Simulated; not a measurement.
Neutral roentgenium, configuration [Hg] 5f14 6p5.5 6d10 7s1 7p0.5 (fractional occupations, a model configuration).

All-electron calculation, Dirac Kohn-Sham, PBE, spin-unpolarised, spherical densities, finite nucleus; open shells fill j = l - 1/2 first; Fermi nuclear charge, rms radius 6.05 fm (estimated from 0.836 A^(1/3) + 0.57 fm). Program: a radial shooting solver on a logarithmic mesh with Libxc functionals.

Energy parts (eV):
part                       energy
total                 -1257071.81
kinetic                1775722.25
electron-nucleus      -3464063.62
Hartree                 450051.28
exchange-correlation    -18781.72

Orbitals (lengths in bohr, moments of r in powers of bohr; <r^-3> diverges for s and p1/2; r(90%) holds 90 % of the orbital's charge):
orbital	occ.	eigenvalue (eV)	<r^2>	<r^-3>	r(90%)	small-component weight
1s1/2	2	-186714.8	0.0001456	-	0.0190	2.01e-01
2s1/2	2	-37757.47	0.002070	-	0.0662	4.95e-02
2p1/2	2	-36796.91	0.001336	-	0.0559	5.02e-02
2p3/2	4	-26497.96	0.002484	71560	0.0735	3.81e-02
3s1/2	2	-10082.16	0.01367	-	0.162	1.74e-02
3p1/2	2	-9606.543	0.01193	-	0.154	1.75e-02
3p3/2	4	-7122.875	0.01790	19360	0.186	1.39e-02
3d3/2	4	-6370.028	0.01311	3507	0.165	1.38e-02
3d5/2	6	-5940.558	0.01463	2352	0.173	1.30e-02
4s1/2	2	-2858.084	0.06154	-	0.334	6.76e-03
4p1/2	2	-2624.804	0.05968	-	0.332	6.69e-03
4p3/2	4	-1920.296	0.08383	5652	0.391	5.30e-03
4d3/2	4	-1555.408	0.07971	999.4	0.388	5.07e-03
4d5/2	6	-1440.457	0.08661	646.1	0.404	4.79e-03
4f5/2	6	-961.2988	0.07446	175.2	0.387	4.43e-03
4f7/2	8	-927.6269	0.07749	158.9	0.394	4.31e-03
5s1/2	2	-729.5184	0.2392	-	0.651	2.54e-03
5p1/2	2	-625.6905	0.2484	-	0.667	2.43e-03
5p3/2	4	-425.9371	0.3460	1594	0.786	1.87e-03
5d3/2	4	-274.2126	0.3928	253.6	0.849	1.63e-03
5d5/2	6	-245.7644	0.4278	160.3	0.886	1.52e-03
5f5/2	6	-68.0084	0.6083	31.48	1.09	1.08e-03
5f7/2	8	-62.1748	0.6389	27.99	1.12	1.04e-03
6s1/2	2	-127.0750	1.013	-	1.34	7.37e-04
6p1/2	2	-90.3374	1.167	-	1.45	6.43e-04
6p3/2	3.5	-50.1248	1.784	296.8	1.81	4.26e-04
6d3/2	4	-9.6395	3.470	27.17	2.62	2.27e-04
6d5/2	6	-6.7716	4.207	15.37	2.91	1.91e-04
7s1/2	1	-9.2231	7.250	-	3.72	1.01e-04
7p1/2	0.5	-2.8873	13.80	-	5.32	5.18e-05
7p3/2	0	-0.8743	33.81	10.38	8.45	1.87e-05

The highest occupied level is 7p1/2 at -2.887 eV. The density falls to 0.001 e/bohr^3 at r = 4.45 bohr.

The run behind this took 0.24 s of wall time on one thread of Arm Neoverse V2. The host was shared with other jobs, which can slow a run.
